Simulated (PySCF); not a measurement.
Molecule: `C[NH][GeH2][SiH2]Br`, CH8BrGeNSi.

Cartesian coordinates in Å; atom numbers follow the order of the lines, from 1:
```xyz
13

C    -0.241   -0.891   -1.352
N     0.407   -0.072   -0.354
Ge    1.948    0.845   -0.756
Si    3.656   -0.752   -1.229
Br    5.532    0.411   -1.611
H    -0.757   -0.333   -2.159
H    -0.984   -1.559   -0.884
H     0.499   -1.546   -1.842
H    -0.253    0.463    0.203
H     1.819    1.807   -1.968
H     2.317    1.656    0.499
H     3.375   -1.574   -2.443
H     3.908   -1.665   -0.077
```

Geometry PBE0-D3(BJ)/def2-SVP throughout; GIAO in PySCF 2.14, gas phase, one conformer, non-relativistic; equivalent atoms averaged; basis pcSseg-1.

(1) How do the shifts δ (against TMS, NH3, GeMe4, HBr at the same level) depend on the functional? (ppm; last column core-seconds on shared hosts with different chips, so compare them loosely; the GGAs took longer than the global hybrids here, which isn't the general rule, and the cause wasn't traced)

(2) Which nucleus moves most, in ppm?

## Answers

(1) 
| functional | kind | C1 | N2 | Ge3 | Si4 | Br5 | H12/H13 | H10/H11 | H6/H7/H8 | H9 | core-s |
| --- | --- | --- | --- | --- | --- | --- | --- | --- | --- | --- | --- |
| HF | Hartree–Fock | 31.8 | -12.7 | -117.2 | -28.0 | -336.2 | 4.92 | 4.28 | 2.36 | -0.91 | 16 |
| LDA | LDA | 37.4 | 20.7 | -132.8 | -24.2 | -271.5 | 5.83 | 5.31 | 2.74 | -0.53 | 26 |
| PBE | GGA | 37.6 | 19.1 | -133.1 | -26.0 | -290.9 | 5.55 | 4.99 | 2.71 | -0.57 | 31 |
| BLYP | GGA | 38.4 | 24.0 | -136.6 | -22.9 | -298.8 | 5.41 | 4.88 | 2.74 | -0.53 | 31 |
| BP86 | GGA | 37.9 | 17.4 | -133.9 | -23.5 | -289.8 | 5.54 | 5.03 | 2.72 | -0.53 | 31 |
| OPBE | GGA | 35.9 | 14.7 | -126.3 | -25.9 | -294.4 | 5.43 | 4.88 | 2.62 | -0.54 | 32 |
| KT2 | GGA | 38.3 | 16.2 | -130.4 | -28.2 | -283.4 | 5.51 | 4.97 | 2.73 | -0.58 | 32 |
| KT3 | GGA | 37.3 | 18.1 | -128.9 | -26.6 | -295.7 | 5.27 | 4.70 | 2.67 | -0.54 | 32 |
| B97-D | GGA | 37.6 | 18.4 | -133.7 | -20.5 | -307.7 | 5.35 | 4.91 | 2.72 | -0.47 | 32 |
| B3LYP | global hybrid | 36.7 | 14.0 | -129.5 | -23.1 | -307.8 | 5.29 | 4.74 | 2.63 | -0.64 | 25 |
| PBE0 | global hybrid | 35.8 | 7.6 | -125.5 | -26.1 | -303.3 | 5.38 | 4.79 | 2.57 | -0.69 | 24 |
| mPW1PW91 | global hybrid | 35.9 | 7.6 | -124.5 | -24.4 | -307.7 | 5.33 | 4.77 | 2.56 | -0.68 | 23 |
| WP04 | global hybrid | 37.1 | 11.7 | -124.3 | -12.8 | -329.2 | 4.64 | 4.21 | 2.44 | -0.35 | 29 |
| B97-2 | global hybrid | 36.0 | 8.7 | -126.5 | -23.8 | -310.1 | 5.28 | 4.74 | 2.58 | -0.64 | 29 |
| BHandHLYP | global hybrid | 34.7 | 2.8 | -122.4 | -24.5 | -319.4 | 5.11 | 4.53 | 2.50 | -0.76 | 30 |
| CAM-B3LYP | range-separated hybrid | 35.3 | 7.9 | -127.4 | -25.4 | -315.0 | 5.22 | 4.67 | 2.56 | -0.75 | 42 |
| wB97X-D | range-separated hybrid | 35.6 | 2.9 | -127.3 | -27.0 | -314.1 | 5.27 | 4.70 | 2.53 | -0.76 | 43 |
| LC-wPBE | range-separated hybrid | 33.5 | -3.3 | -124.9 | -28.4 | -327.5 | 5.16 | 4.61 | 2.42 | -0.85 | 54 |

(2) Br5 (bromine bonded to Si): from -336.2 ppm with HF to -271.5 ppm with LDA. The smallest spread is 0.38 ppm, at H6/H7/H8. Proton shifts span only some 12 ppm, so a few tenths of a ppm matter as much there as several ppm in carbon.

Relativistic effects, spin–orbit coupling among them, are left out; they matter for Br, Ge and for the light atoms bonded to it.
